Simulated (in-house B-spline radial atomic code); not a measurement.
Whole-atom quantities along the 17-electron series, configuration [Ne] 3s2 3p5. Computed with a B-spline radial code for spherical atoms: non-relativistic Hartree-Fock, average of the configuration, point nuclei.

This level leaves out relativity, spin-orbit splitting included, which matters for heavy ions.

```json
{"ion": "Po67+", "Z": "84", "E/Z² (Eh)": "-2.1985", "Σ<r²> (bohr²)": "0.27233", "n(0)/Z³ (bohr⁻³)": "0.71898", "Lamb diamagnetic shielding (ppm)": "6829.6", "repulsion over attraction": "0.040055"}
{"ion": "At68+", "Z": "85", "E/Z² (Eh)": "-2.2006", "Σ<r²> (bohr²)": "0.26531", "n(0)/Z³ (bohr⁻³)": "0.71922", "Lamb diamagnetic shielding (ppm)": "6914.41", "repulsion over attraction": "0.039599"}
{"ion": "Rn69+", "Z": "86", "E/Z² (Eh)": "-2.2028", "Σ<r²> (bohr²)": "0.25856", "n(0)/Z³ (bohr⁻³)": "0.71945", "Lamb diamagnetic shielding (ppm)": "6999.22", "repulsion over attraction": "0.039153"}
{"ion": "Fr70+", "Z": "87", "E/Z² (Eh)": "-2.2048", "Σ<r²> (bohr²)": "0.25207", "n(0)/Z³ (bohr⁻³)": "0.71967", "Lamb diamagnetic shielding (ppm)": "7084.03", "repulsion over attraction": "0.038717"}
{"ion": "Ra71+", "Z": "88", "E/Z² (Eh)": "-2.2068", "Σ<r²> (bohr²)": "0.24581", "n(0)/Z³ (bohr⁻³)": "0.71989", "Lamb diamagnetic shielding (ppm)": "7168.84", "repulsion over attraction": "0.038291"}
{"ion": "Ac72+", "Z": "89", "E/Z² (Eh)": "-2.2088", "Σ<r²> (bohr²)": "0.23979", "n(0)/Z³ (bohr⁻³)": "0.7201", "Lamb diamagnetic shielding (ppm)": "7253.65", "repulsion over attraction": "0.037874"}
{"ion": "Th73+", "Z": "90", "E/Z² (Eh)": "-2.2107", "Σ<r²> (bohr²)": "0.23399", "n(0)/Z³ (bohr⁻³)": "0.72031", "Lamb diamagnetic shielding (ppm)": "7338.46", "repulsion over attraction": "0.037466"}
{"ion": "Pa74+", "Z": "91", "E/Z² (Eh)": "-2.2126", "Σ<r²> (bohr²)": "0.22839", "n(0)/Z³ (bohr⁻³)": "0.72052", "Lamb diamagnetic shielding (ppm)": "7423.27", "repulsion over attraction": "0.037067"}
{"ion": "U75+", "Z": "92", "E/Z² (Eh)": "-2.2145", "Σ<r²> (bohr²)": "0.22299", "n(0)/Z³ (bohr⁻³)": "0.72072", "Lamb diamagnetic shielding (ppm)": "7508.08", "repulsion over attraction": "0.036676"}
{"ion": "Np76+", "Z": "93", "E/Z² (Eh)": "-2.2163", "Σ<r²> (bohr²)": "0.21778", "n(0)/Z³ (bohr⁻³)": "0.72091", "Lamb diamagnetic shielding (ppm)": "7592.89", "repulsion over attraction": "0.036294"}
{"ion": "Pu77+", "Z": "94", "E/Z² (Eh)": "-2.2181", "Σ<r²> (bohr²)": "0.21276", "n(0)/Z³ (bohr⁻³)": "0.72111", "Lamb diamagnetic shielding (ppm)": "7677.7", "repulsion over attraction": "0.035919"}
{"ion": "Am78+", "Z": "95", "E/Z² (Eh)": "-2.2198", "Σ<r²> (bohr²)": "0.2079", "n(0)/Z³ (bohr⁻³)": "0.72129", "Lamb diamagnetic shielding (ppm)": "7762.5", "repulsion over attraction": "0.035551"}
{"ion": "Cm79+", "Z": "96", "E/Z² (Eh)": "-2.2215", "Σ<r²> (bohr²)": "0.20321", "n(0)/Z³ (bohr⁻³)": "0.72148", "Lamb diamagnetic shielding (ppm)": "7847.31", "repulsion over attraction": "0.035192"}
{"ion": "Bk80+", "Z": "97", "E/Z² (Eh)": "-2.2232", "Σ<r²> (bohr²)": "0.19868", "n(0)/Z³ (bohr⁻³)": "0.72166", "Lamb diamagnetic shielding (ppm)": "7932.12", "repulsion over attraction": "0.034839"}
{"ion": "Cf81+", "Z": "98", "E/Z² (Eh)": "-2.2248", "Σ<r²> (bohr²)": "0.19429", "n(0)/Z³ (bohr⁻³)": "0.72184", "Lamb diamagnetic shielding (ppm)": "8016.93", "repulsion over attraction": "0.034493"}
{"ion": "Es82+", "Z": "99", "E/Z² (Eh)": "-2.2264", "Σ<r²> (bohr²)": "0.19005", "n(0)/Z³ (bohr⁻³)": "0.72201", "Lamb diamagnetic shielding (ppm)": "8101.74", "repulsion over attraction": "0.034155"}
{"ion": "Fm83+", "Z": "100", "E/Z² (Eh)": "-2.228", "Σ<r²> (bohr²)": "0.18595", "n(0)/Z³ (bohr⁻³)": "0.72218", "Lamb diamagnetic shielding (ppm)": "8186.55", "repulsion over attraction": "0.033822"}
{"ion": "Md84+", "Z": "101", "E/Z² (Eh)": "-2.2296", "Σ<r²> (bohr²)": "0.18198", "n(0)/Z³ (bohr⁻³)": "0.72235", "Lamb diamagnetic shielding (ppm)": "8271.36", "repulsion over attraction": "0.033496"}
{"ion": "No85+", "Z": "102", "E/Z² (Eh)": "-2.2311", "Σ<r²> (bohr²)": "0.17814", "n(0)/Z³ (bohr⁻³)": "0.72251", "Lamb diamagnetic shielding (ppm)": "8356.17", "repulsion over attraction": "0.033177"}
{"ion": "Lr86+", "Z": "103", "E/Z² (Eh)": "-2.2326", "Σ<r²> (bohr²)": "0.17441", "n(0)/Z³ (bohr⁻³)": "0.72268", "Lamb diamagnetic shielding (ppm)": "8440.98", "repulsion over attraction": "0.032863"}
{"ion": "Rf87+", "Z": "104", "E/Z² (Eh)": "-2.234", "Σ<r²> (bohr²)": "0.1708", "n(0)/Z³ (bohr⁻³)": "0.72283", "Lamb diamagnetic shielding (ppm)": "8525.78", "repulsion over attraction": "0.032555"}
{"ion": "Db88+", "Z": "105", "E/Z² (Eh)": "-2.2355", "Σ<r²> (bohr²)": "0.16731", "n(0)/Z³ (bohr⁻³)": "0.72299", "Lamb diamagnetic shielding (ppm)": "8610.59", "repulsion over attraction": "0.032253"}
{"ion": "Sg89+", "Z": "106", "E/Z² (Eh)": "-2.2369", "Σ<r²> (bohr²)": "0.16392", "n(0)/Z³ (bohr⁻³)": "0.72314", "Lamb diamagnetic shielding (ppm)": "8695.4", "repulsion over attraction": "0.031956"}
{"ion": "Bh90+", "Z": "107", "E/Z² (Eh)": "-2.2382", "Σ<r²> (bohr²)": "0.16063", "n(0)/Z³ (bohr⁻³)": "0.72329", "Lamb diamagnetic shielding (ppm)": "8780.21", "repulsion over attraction": "0.031665"}
{"ion": "Hs91+", "Z": "108", "E/Z² (Eh)": "-2.2396", "Σ<r²> (bohr²)": "0.15744", "n(0)/Z³ (bohr⁻³)": "0.72344", "Lamb diamagnetic shielding (ppm)": "8865.02", "repulsion over attraction": "0.031379"}
{"ion": "Mt92+", "Z": "109", "E/Z² (Eh)": "-2.2409", "Σ<r²> (bohr²)": "0.15434", "n(0)/Z³ (bohr⁻³)": "0.72358", "Lamb diamagnetic shielding (ppm)": "8949.83", "repulsion over attraction": "0.031099"}
```

With what power of Z does the column «Σ<r²> (bohr²)» change over this range?

A fit of the logarithm of its size against log Z from Z = 84 to 109 has slope -2.18. Unscreened non-relativistic hydrogenic orbitals would give -2.

Timing: 26 timed runs behind this needed 0.02 to 0.09 s of wall time each (median 0.04 s), on one thread (processor not recorded).
